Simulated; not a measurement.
Ti IX, 14 electrons, occupied as [Ne] 3s1 3p3 (not the ground configuration). All-electron calculation, scalar-relativistic Kohn-Sham, BLYP, spin-polarised, spherical densities, finite nucleus; open shells are filled with parallel spins first; Fermi nuclear charge, rms radius 3.5921 fm. Program: a radial shooting solver on a logarithmic mesh with Libxc functionals.

Normalised radial functions P(r) = r R(r), r in bohr:

r,2s up,2p up,3s up
0.00323,0.1876,0.0037,0.0793
0.004042,0.2298,0.0057,0.0971
0.005097,0.2821,0.0088,0.1191
0.006377,0.3418,0.0134,0.1443
0.008042,0.4136,0.0208,0.1746
0.01006,0.4922,0.0315,0.2078
0.01269,0.5818,0.0484,0.2455
0.01587,0.6725,0.0727,0.2835
0.02002,0.7639,0.1100,0.3217
0.02504,0.8393,0.1623,0.3527
0.03133,0.8868,0.2366,0.3713
0.03951,0.8852,0.3439,0.3683
0.04943,0.8099,0.4835,0.3329
0.06234,0.6290,0.6709,0.2509
0.07799,0.3363,0.8928,0.1204
0.09836,-0.0902,1.1549,-0.0670
0.1231,-0.5918,1.4152,-0.2815
0.1552,-1.1327,1.6498,-0.4977
0.1942,-1.5724,1.7893,-0.6399
0.2448,-1.8248,1.7891,-0.6428
0.3063,-1.7981,1.6221,-0.4507
0.3863,-1.5005,1.2965,-0.0479
0.4833,-1.0567,0.9050,0.4580
0.6095,-0.5964,0.5213,0.9409
0.7625,-0.2703,0.2477,1.1924
0.9616,-0.0876,0.0868,1.1253
1.203,-0.0204,0.0225,0.8109
1.517,-0.0028,0.0036,0.4267
1.898,-0.0002,0.0004,0.1640
2.394,0.0000,0.0000,0.0401
2.995,0.0000,0.0000,0.0063

2s up: eigenvalue -706.24 eV, 1 radial node at r = 0.0941 bohr, <r> = 0.323 bohr, 90 % of the charge inside 0.502 bohr. 2p up: eigenvalue -615.04 eV, 0 radial nodes, <r> = 0.288 bohr, 90 % of the charge inside 0.473 bohr. 3s up: eigenvalue -207.97 eV, 2 radial nodes at r = 0.0911, 0.395 bohr, <r> = 0.894 bohr, 90 % of the charge inside 1.31 bohr.

The run behind this took 0.13 s on one thread (processor not recorded).
